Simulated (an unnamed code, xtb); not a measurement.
## Two isomers of CH2F2Si−

Structure I: the doublet with the links of `[CH2][Si-](F)F`. Structure II: the doublet with the links of `[CH]=[SiH-](F)F`. Both are isolated ions in the gas phase, relaxed with B3LYP-D3(BJ)/def2-SVPD; the shapes shown needn't be the lowest conformers.

I (Å):

```xyz
6

C     0.5596    0.6307   -0.0971
F    -0.3025   -0.0735    2.5242
F     0.7103   -1.9761    1.0396
Si   -0.3114   -0.6143    0.9042
H     0.1304    1.6461   -0.0896
H     0.8335    0.3253   -1.1203
```

II (Å):

```
atom    x (Å)    y (Å)    z (Å)
   C  -2.0149  -1.9853  -0.3825
   F  -1.2864   0.7443  -1.6171
   F   0.5304  -0.6543  -0.5217
  Si  -1.1346  -0.4480  -0.4179
   H  -2.8881  -2.1546  -1.0365
   H  -1.2486   0.3950   0.8220
```

Estimate E(II) − E(I) at the level CCSD(T)/def2-SVPD.

Calculated at CCSD(T)/def2-SVPD: E(II) − E(I) = +76.4 kJ/mol, so structure I lies lower.

The same difference at several levels:

| level | geometry | E(II) − E(I) (kJ/mol) | departure from the last row (kJ/mol) | job, with rough time for the two |
| --- | --- | --- | --- | --- |
| GFN2-xTB | GFN2-xTB | +19.3 | −57.1 | optimisation |
| HF/STO-3G | GFN2-xTB | +151.3 | +75.0 | single point, 0.18 s |
| r2SCAN-D4/def2-SVPD | GFN2-xTB | +88.4 | +12.1 | single point, 2.8 s |
| B3LYP-D3(BJ)/def2-SVPD | B3LYP-D3(BJ)/def2-SVPD | +85.8 | +9.4 | optimisation, 56 s |
| HF/def2-SVPD | B3LYP-D3(BJ)/def2-SVPD | +50.3 | −26.0 | part of the CCSD(T) run |
| MP2/def2-SVPD | B3LYP-D3(BJ)/def2-SVPD | +64.6 | −11.8 | part of the CCSD(T) run |
| CCSD(T)/def2-SVPD | B3LYP-D3(BJ)/def2-SVPD | +76.4 |  | single point, 30 s |

As drawn, II has 1 C=Si, 1 Si–H in place of 1 C–Si, 1 C–H.

None of the levels shown reverses the order. The largest departure from CCSD(T)/def2-SVPD is that of HF/STO-3G, 75.0 kJ/mol.

With harmonic frequencies from B3LYP-D3(BJ)/def2-SVPD (ideal gas, rigid rotor, one conformer each, 298.15 K, 1 atm): the zero-point term adds −6.6 kJ/mol; ΔH is +69.9 and ΔG +69.0 kJ/mol.

Open shells are spin-unrestricted, with notable spin contamination under HF/def2-SVPD, MP2/def2-SVPD, CCSD(T)/def2-SVPD. The correlated steps freeze 8 core orbitals. Mirror images aren't counted in ΔG. Run with the unnamed code, xtb 6.7.1; the last row on 2 threads of Intel(R) Xeon(R) 6975P-C (Granite Rapids) on a shared host.
